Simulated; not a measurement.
Isolated molecules relaxed with PBE0-D4/def2-TZVP; ΔE leaves out vibrations. CCSD(T)/CBS adds triple-zeta CCSD(T) − MP2 to the extrapolated MP2 energy (def2 sets, frozen cores). Scalar relativity is left out up to krypton. One conformer a species, not always the lowest.

Consider the ligand exchange at the Si–C bond: `[SiH3]C[SiH2]Cl` + `[NH2][Zn][OH]` → `[NH2][Zn][O][SiH3]` + `C[SiH2]Cl`.

`[SiH3]C[SiH2]Cl`:

Z-matrix (Å, degrees):
```
Si
C 1 1.877
H 1 1.486 2 110.5
H 1 1.487 2 110.2 3 120.2
H 1 1.487 2 110.2 3 -120.2
Si 2 1.856 1 114.4 3 -179.9
H 2 1.095 1 108.8 3 -58.2
H 2 1.095 1 108.8 3 58.4
Cl 6 2.062 2 110.3 1 -179.8
H 6 1.483 2 111.0 1 -61.0
H 6 1.483 2 111.0 1 61.5
```

`[NH2][Zn][OH]`:

```xyz
6

N    -0.568   -1.101    0.735
Zn    0.323    0.141   -0.234
O     1.368    1.183   -1.213
H    -1.459   -1.400    0.362
H    -0.699   -0.891    1.715
H     1.034    2.068   -1.365
```

`[NH2][Zn][O][SiH3]`:

Cartesian coordinates in Å:
```
N 1.294 1.999 1.634
Zn 0.255 0.885 0.662
O -0.915 -0.084 -0.232
Si -1.057 -1.400 -1.167
H 1.764 1.578 2.424
H 1.985 2.519 1.109
H -0.073 -1.390 -2.291
H -0.830 -2.653 -0.390
H -2.425 -1.454 -1.749
```

`C[SiH2]Cl`:

Cartesian coordinates in Å:
```
C -0.650 0.611 0.474
Si 0.648 -0.444 -0.331
Cl -0.252 -1.823 -1.573
H -0.179 1.344 1.135
H -1.333 0.000 1.067
H -1.232 1.150 -0.277
H 1.433 -1.203 0.673
H 1.567 0.366 -1.168
```

```tsv
species	MP2/def2-SVP energy (Eh)
`[SiH3]C[SiH2]Cl`	-1079.49005
`[NH2][Zn][OH]`	-1909.19191
`[NH2][Zn][O][SiH3]`	-2199.34357
`C[SiH2]Cl`	-789.38559
```

Work out ΔE.

ΔE = (-2199.34357) + (-789.38559) − (-1079.49005) − (-1909.19191) = -0.04720 Eh = -123.9 kJ/mol. CCSD(T)/CBS gives -106.3 kJ/mol.

Largest T1 diagnostic among the species: 0.017.

The D4 term adds +4.8 kJ/mol with B3LYP and +2.7 kJ/mol with PBE0; it sums over pairs of atoms, weighted by their polarisabilities, and B3LYP, whose exchange is more repulsive, gets the larger term. At CCSD(T), def2-SVP lies −16.2 kJ/mol from the extrapolated value and def2-TZVPP −1.9 kJ/mol. From BLYP to BHLYP (50 % exact exchange), in def2-TZVPP and without D4, ΔE moves by −14.7 kJ/mol.

B3LYP here is the variant with VWN-RPA as its local correlation; programs differ in this.

Wall times of runs on species here (6 to 11 atoms): CCSD(T)/def2-SVP single point (2 runs), 1.2 to 4.5 s each; PBE0-D4/def2-TZVPP single point (4 runs), 2.3 to 5.5 s each; PBE0-D4/def2-TZVP relaxation (4 runs), 17 s to 2.1 min each; PBE0-D4/def2-TZVP vibrational analysis (4 runs), 65 s to 3.5 min each; CCSD(T)/def2-TZVPP single point (2 runs), 33 s to 2.6 min each. They ran on 2 to 4 threads of Arm Neoverse V1 (where recorded). Some hosts were shared with other jobs. The program was a development build.
